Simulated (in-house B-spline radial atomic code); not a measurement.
Orbital energies and mean radii along the 92-electron series, configuration [Rn] 5f6. The effective charge is n√(-2ε), a non-relativistic measure. Computed with an all-electron radial atomic-structure program (B-spline basis): Dirac-Hartree-Fock, average of the configuration, finite nuclei.

```json
{"ion": "Pu2+", "Z": "94", "energy of 5d5/2 (Eh)": "-4.8044", "mean radius of 5d5/2 (bohr)": "0.85969", "energy of 5d3/2 (Eh)": "-5.1656", "mean radius of 5d3/2 (bohr)": "0.83178", "effective charge of 5d5/2": "15.499"}
{"ion": "Am3+", "Z": "95", "energy of 5d5/2 (Eh)": "-5.5639", "mean radius of 5d5/2 (bohr)": "0.83804", "energy of 5d3/2 (Eh)": "-5.9538", "mean radius of 5d3/2 (bohr)": "0.81067", "effective charge of 5d5/2": "16.679"}
{"ion": "Cm4+", "Z": "96", "energy of 5d5/2 (Eh)": "-6.4045", "mean radius of 5d5/2 (bohr)": "0.81695", "energy of 5d3/2 (Eh)": "-6.8255", "mean radius of 5d3/2 (bohr)": "0.79016", "effective charge of 5d5/2": "17.895"}
{"ion": "Bk5+", "Z": "97", "energy of 5d5/2 (Eh)": "-7.3119", "mean radius of 5d5/2 (bohr)": "0.79662", "energy of 5d3/2 (Eh)": "-7.7663", "mean radius of 5d3/2 (bohr)": "0.77041", "effective charge of 5d5/2": "19.121"}
{"ion": "Cf6+", "Z": "98", "energy of 5d5/2 (Eh)": "-8.2792", "mean radius of 5d5/2 (bohr)": "0.77712", "energy of 5d3/2 (Eh)": "-8.7691", "mean radius of 5d3/2 (bohr)": "0.75147", "effective charge of 5d5/2": "20.346"}
{"ion": "Es7+", "Z": "99", "energy of 5d5/2 (Eh)": "-9.3021", "mean radius of 5d5/2 (bohr)": "0.75847", "energy of 5d3/2 (Eh)": "-9.8298", "mean radius of 5d3/2 (bohr)": "0.73335", "effective charge of 5d5/2": "21.566"}
{"ion": "Fm8+", "Z": "100", "energy of 5d5/2 (Eh)": "-10.378", "mean radius of 5d5/2 (bohr)": "0.74066", "energy of 5d3/2 (Eh)": "-10.945", "mean radius of 5d3/2 (bohr)": "0.71602", "effective charge of 5d5/2": "22.779"}
{"ion": "Md9+", "Z": "101", "energy of 5d5/2 (Eh)": "-11.504", "mean radius of 5d5/2 (bohr)": "0.72364", "energy of 5d3/2 (Eh)": "-12.114", "mean radius of 5d3/2 (bohr)": "0.69946", "effective charge of 5d5/2": "23.983"}
{"ion": "No10+", "Z": "102", "energy of 5d5/2 (Eh)": "-12.679", "mean radius of 5d5/2 (bohr)": "0.70739", "energy of 5d3/2 (Eh)": "-13.334", "mean radius of 5d3/2 (bohr)": "0.68363", "effective charge of 5d5/2": "25.179"}
{"ion": "Lr11+", "Z": "103", "energy of 5d5/2 (Eh)": "-13.903", "mean radius of 5d5/2 (bohr)": "0.69186", "energy of 5d3/2 (Eh)": "-14.604", "mean radius of 5d3/2 (bohr)": "0.66849", "effective charge of 5d5/2": "26.365"}
{"ion": "Rf12+", "Z": "104", "energy of 5d5/2 (Eh)": "-15.173", "mean radius of 5d5/2 (bohr)": "0.67702", "energy of 5d3/2 (Eh)": "-15.924", "mean radius of 5d3/2 (bohr)": "0.654", "effective charge of 5d5/2": "27.543"}
{"ion": "Db13+", "Z": "105", "energy of 5d5/2 (Eh)": "-16.489", "mean radius of 5d5/2 (bohr)": "0.66282", "energy of 5d3/2 (Eh)": "-17.293", "mean radius of 5d3/2 (bohr)": "0.64013", "effective charge of 5d5/2": "28.713"}
{"ion": "Sg14+", "Z": "106", "energy of 5d5/2 (Eh)": "-17.851", "mean radius of 5d5/2 (bohr)": "0.64922", "energy of 5d3/2 (Eh)": "-18.709", "mean radius of 5d3/2 (bohr)": "0.62683", "effective charge of 5d5/2": "29.875"}
{"ion": "Bh15+", "Z": "107", "energy of 5d5/2 (Eh)": "-19.257", "mean radius of 5d5/2 (bohr)": "0.6362", "energy of 5d3/2 (Eh)": "-20.173", "mean radius of 5d3/2 (bohr)": "0.61407", "effective charge of 5d5/2": "31.03"}
```

(1) How does the screening of 5d5/2 change?

## Answers

(1) Z less the effective charge goes from 78.50 at Z = 94 to 75.97 at Z = 107; as the effective charge is taken from the energy by the non-relativistic formula, relativistic binding enters this too.

Cost: 14 timed runs behind this needed 1.5 to 2.7 s of wall time each (median 1.9 s), on one thread (processor not recorded).
